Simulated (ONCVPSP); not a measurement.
# Th (Z = 90), ONCV: configuration errors across variants

| Quantity | Value |
| --- | --- |
| Element | Th |
| Generator | ONCVPSP 4.0.1 |
| Type | optimised norm-conserving Vanderbilt (ONCV) |
| Functional | LDA (Perdew-Wang 92) |
| Relativity | scalar-relativistic |
| Frozen core | [Xe] 4f14 5d10 |
| Valence charge | 12 |
| Reference configuration | 6s2 6p6 6d2 7s1.5 (charge +0.5) |
| Partial waves | 6s+7s: rc 2.55 bohr, ncon 4, nbas 8, qcut 5.3 1/bohr, 2 projectors; 6p: rc 2.45 bohr, ncon 4, nbas 8, qcut 4.6 1/bohr, 2 projectors, debl 3.6 Ha; 6d: rc 3.55 bohr, ncon 5, nbas 10, qcut 3.6 1/bohr, 2 projectors, debl 1.3 Ha; f scattering state at 0.16 Ha: rc 3.85 bohr, ncon 4, nbas 9, qcut 3.1 1/bohr, 2 projectors, debl 3.2 Ha |
| Local potential | polynomial inside 1.90 bohr (lpopt 3, dvloc0 -1 Ha) |
| Core correction | none |

In the f channel the program set the typed energies aside and used -0.253, 2.947 Ha.

All-electron excitation energies from the reference (eV): (1) 6s2 6p6 6d2 7s2 -2.901; (2) 6s2 6p6 6d2 7s1 4.188; (3) 6s2 6p6 6d2 7s0 16.662; (4) 6s2 6p6 6d2.5 7s1.5 -2.195.

1 further variants failed, have other tests or too few solved ones, and are left out.

A true bound ghost makes a file unfit for plane-wave use even where its test errors are small: the radial tests pick states by their node count and pass the ghost by.

Errors AE − PS in meV (a dash: test not solved or not reliable):

| change | (1) | (2) | (3) | (4) | bound ghosts | GHOST(+) flags above zero |
| --- | --- | --- | --- | --- | --- | --- |
| base | +0.8 | -1.4 | -7.0 | -0.9 | none | s, p, f |
| all radii scaled by about 0.87 (s 2.22, p 2.12, d 3.08, f 3.34 bohr); local potential polynomial inside 1.66 bohr (lpopt 3, dvloc0 -1 Ha) | +0.9 | -1.3 | -5.7 | -0.9 | none | s, p, f |
| all radii scaled by about 0.92 (s 2.34, p 2.26, d 3.26, f 3.54 bohr); local potential polynomial inside 1.74 bohr (lpopt 3, dvloc0 -1 Ha) | +0.9 | -1.4 | -6.0 | -0.9 | none | s, p |
| all radii scaled by about 1.07 (s 2.74, p 2.62, d 3.80, f 4.12 bohr); local potential polynomial inside 2.04 bohr (lpopt 3, dvloc0 -1 Ha) | +0.8 | -1.5 | -8.0 | -0.9 | none | s |
| all radii scaled by about 1.24 (s 3.16, p 3.04, d 4.40, f 4.76 bohr); local potential polynomial inside 2.36 bohr (lpopt 3, dvloc0 -1 Ha) | +0.6 | -1.8 | -11 | -0.3 | none | none |
| all radii scaled by about 1.30 (s 3.32, p 3.18, d 4.62, f 5.02 bohr); local potential polynomial inside 2.48 bohr (lpopt 3, dvloc0 -1 Ha) | +0.5 | -1.9 | -14 | +0.1 | d | none |

Task: Give the same row for: all radii scaled by about 1.14 (s 2.92, p 2.80, d 4.06, f 4.40 bohr); local potential polynomial inside 2.18 bohr (lpopt 3, dvloc0 -1 Ha).

Result: +0.7, -1.6, -9.2, -0.7; bound ghosts: none; GHOST(+) flags above zero: none.

Run times: 7 timed runs behind this needed 6.5 to 8.2 s of wall time each (median 7.3 s), on one thread (processor not recorded).
